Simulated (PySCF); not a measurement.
Input of a run (PBE0-D3(BJ)/def2-SVP geometry optimisation, gas phase (PySCF 2.14.0)), started from GFN2-xTB:
```
{"job": {"xc": "PBE0", "basis": "def2-SVP", "d3": "d3bj", "grid": 1, "shake": 0.01, "kind": "geom"}, "charge": 0, "multiplicity": 1}
B     -2.039420    -0.353090     0.230460
N     -0.742530     0.575020    -0.181250
C      0.427810    -0.194570    -0.480590
C      1.436450    -0.494860     0.631200
C      1.794620     0.456390    -0.462190
H     -2.921660     0.475670     0.445090
H     -2.283380    -1.009160    -0.723650
H     -1.732450    -0.949950     1.182100
H     -1.017810     1.140820    -0.963660
H     -0.572300     1.200950     0.614780
H      0.239630    -0.963530    -1.197800
H      1.871980    -1.469590     0.667400
H      1.156620    -0.088350     1.604160
H      2.517870     0.153890    -1.167830
H      1.849230     1.502990    -0.205480
```

Output (energies in Eh, forces in Eh/bohr):
```
step   0  E = -199.51459489  max force = 0.038586
step   1  E = -199.52073688  max force = 0.007438
step   2  E = -199.52117690  max force = 0.004139
step   3  E = -199.52127580  max force = 0.002721
step   4  E = -199.52132781  max force = 0.000552
step   5  E = -199.52134210  max force = 0.000342
optimisation converged
```

Task: Summarise the run.

Result: The energy falls by 17.7 kJ/mol over 6 energy and gradient evaluations, the largest force component goes from 0.0386 to 3.4e-04 Eh/bohr, and the atoms move by 0.068 Å rms after alignment. The bond that changes most is B1–H8 (four-coordinate boron to B–H hydrogen), which lengthens by 0.060 Å. Bonds longer at the end by more than 0.005 Å: 9 of 15; shorter: 4. Among the angles that change most is C3–C4–H13, from 113.9° to 117.3°. The energy never rose by more than 1e-6 Eh on the way. The first step brought 91 % of the lowering.

Task: What are the final bond lengths?

Result: B1–N2 1.631 Å, N2–C3 1.454 Å, C3–C4 1.486 Å, C4–C5 1.506 Å, C3–C5 1.497 Å, B1–H6 1.226 Å, B1–H7 1.226 Å, B1–H8 1.224 Å, N2–H9 1.022 Å, N2–H10 1.022 Å, C3–H11 1.093 Å, C4–H12 1.092 Å, C4–H13 1.094 Å, C5–H14 1.093 Å, C5–H15 1.095 Å. Numbering counts from 1 in the input's order; the species is `[BH3-][NH2+]C1CC1`.

The run used 120 basis functions and 38 SCF cycles in all. On an Arm Neoverse N1 with one thread, shared host with 64 logical CPUs at a one-minute load of 60, this took 48 s wall and 0.51 GiB of memory at its peak.

No PBE0-D3(BJ)/def2-SVP frequencies stand behind this structure, so it isn't proved a minimum. The numbers are those of one conformer.

Conformer computed: `[BH3-:1][NH2+:2][CH:3]1[CH2:4][CH2:5]1`: B1–N2–C3–C4 -86°.
